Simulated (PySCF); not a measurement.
I₂In, charge +1, singlet, at a GFN2-xTB geometry (such geometries of metal compounds can be far from the true shape) (core potentials on I, In); PBE0/def2-SVP, IEF-PCM(2-propanol) run with PySCF.

Input for PySCF:
```python
from pyscf import gto, scf, dft, solvent

mol = gto.Mole()
mol.atom = '''
    In    0.000000    0.000000    0.000000
    I    -0.000000   -0.000000   -2.718501
    I     0.000000    0.000000    2.718501
'''
mol.basis = 'def2-svp'
mol.ecp = {'I': 'def2-svp', 'In': 'def2-svp'}
mol.charge = 1
mol.spin = 0
mol.verbose = 4
mol.build()

mf = dft.RKS(mol)
mf.xc = 'pbe0'
mf = mf.PCM()
mf.with_solvent.method = 'IEF-PCM'
mf.with_solvent.eps = 19.264
mf.with_solvent.lebedev_order = 11
mf.kernel()
mf.analyze()
```

What the program printed (banner, timings and long lists left out):

```
PySCF version 2.14.0

[INPUT] verbose = 4
[INPUT] num. atoms = 3
[INPUT] num. electrons = 70
[INPUT] charge = 1
[INPUT] spin (= nelec alpha-beta = 2S) = 0
[INPUT] symmetry False subgroup None
[INPUT] Mole.unit = angstrom
[INPUT] Symbol           X                Y                Z      unit          X                Y                Z       unit  Magmom
[...]
nuclear repulsion = 265.22114572645
number of shells = 30
number of NR pGTOs = 183
number of NR cGTOs = 78
basis = def2-svp
ecp = {'I': 'def2-svp', 'In': 'def2-svp'}

******** <class 'pyscf.solvent._attach_solvent.PCMRKS'> ********
method = PCMRKS
initial guess = minao
damping factor = 0
level_shift factor = 0
DIIS = <class 'pyscf.scf.diis.CDIIS'>
diis_start_cycle = 1
diis_space = 8
diis_damp = 0
SCF conv_tol = 1e-09
SCF conv_tol_grad = None
SCF max_cycles = 50
direct_scf = True
direct_scf_tol = 1e-13
XC library pyscf.dft.libxc version 7.1.2
    S. Lehtola, C. Steigemann, M. J. T. Oliveira, and M. A. L. Marques,  SoftwareX 7, 1–5 (2018)
XC functionals = pbe0
    C. Adamo and V. Barone,  J. Chem. Phys. 110, 6158 (1999)
    M. Ernzerhof and G. E. Scuseria,  J. Chem. Phys. 110, 5029 (1999)
radial grids:
    Treutler-Ahlrichs [JCP 102, 346 (1995); DOI:10.1063/1.469408] (M4) radial grids

becke partition: Becke, JCP 88, 2547 (1988); DOI:10.1063/1.454033
pruning grids: <function nwchem_prune>
grids dens level: 3
symmetrized grids: False
atomic radii adjust function: <function treutler_atomic_radii_adjust>
small_rho_cutoff = 0
******** <class 'pyscf.solvent.pcm.PCM'> (In testing) ********

WARN: PCM is an experimental feature. It is still in testing.
Features and APIs may be changed in the future.

lebedev_order = 11 (50 grids per sphere)
eps = 19.264
frozen = False
Set gradient conv threshold to 3.16228e-05
Initial guess from minao.
tot grids = 65792
PCM E_diel = -1.71172981008588
Solvent Energy = -1.71172981008588
init E= -702.928490879079
[...]
PCM E_diel = -0.162902890847888
Solvent Energy = -0.162902890847888
cycle= 1 E= -782.739907790703  delta_E= -79.8  |g|= 4.11  |ddm|= 16.8
[...]
PCM E_diel = -0.252513950453383
Solvent Energy = -0.252513950453383
cycle= 2 E= -783.113377397068  delta_E= -0.373  |g|= 3.06  |ddm|= 10.2
[...]
PCM E_diel = -0.188262818597076
Solvent Energy = -0.188262818597076
cycle= 3 E= -785.181086049522  delta_E= -2.07  |g|= 0.908  |ddm|= 5.19
[...]
PCM E_diel = -0.0916205631393929
Solvent Energy = -0.0916205631393929
cycle= 4 E= -785.452853897124  delta_E= -0.272  |g|= 0.236  |ddm|= 1.97
[...]
PCM E_diel = -0.102693805375043
Solvent Energy = -0.102693805375043
cycle= 5 E= -785.468404815072  delta_E= -0.0156  |g|= 0.0283  |ddm|= 0.344
[...]
PCM E_diel = -0.102305081101096
Solvent Energy = -0.102305081101096
cycle= 6 E= -785.468680973036  delta_E= -0.000276  |g|= 0.00643  |ddm|= 0.054
[...]
PCM E_diel = -0.102953063820025
Solvent Energy = -0.102953063820025
cycle= 7 E= -785.468700484888  delta_E= -1.95e-05  |g|= 0.00158  |ddm|= 0.0134
[...]
PCM E_diel = -0.102867731727891
Solvent Energy = -0.102867731727891
cycle= 8 E= -785.468701646377  delta_E= -1.16e-06  |g|= 0.000158  |ddm|= 0.00371
[...]
PCM E_diel = -0.102861091520826
Solvent Energy = -0.102861091520826
cycle= 9 E= -785.46870166213  delta_E= -1.58e-08  |g|= 1.87e-05  |ddm|= 0.000655
[...]
PCM E_diel = -0.102862779453392
Solvent Energy = -0.102862779453392
cycle= 10 E= -785.468701662289  delta_E= -1.59e-10  |g|= 1.73e-06  |ddm|= 3.68e-05
[...]
PCM E_diel = -0.102862608274009
Solvent Energy = -0.102862608274009
Extra cycle  E= -785.46870166229  delta_E= -1.14e-12  |g|= 1.82e-06  |ddm|= 8.49e-06
converged SCF energy = -785.46870166229
**** SCF Summaries ****
Total Energy =                        -785.468701662289732
Nuclear Repulsion Energy =             265.221145726450004
One-electron Energy =                -1885.352124739651344
Two-electron Energy =                  834.765139959185717
Two-electron Coulomb Energy =          895.746344307192089
DFT Exchange-Correlation Energy =      -60.981204348006344
HOMO-LUMO gap [eV] =                     3.655534705626655
**** MO energy ****
[...]
WARN: System has nonzero charge 1; the dipole moment is origin-dependent.
Location of origin: [0. 0. 0.]

Dipole moment(X, Y, Z, Debye): -0.00000,  0.00000,  0.00000
```
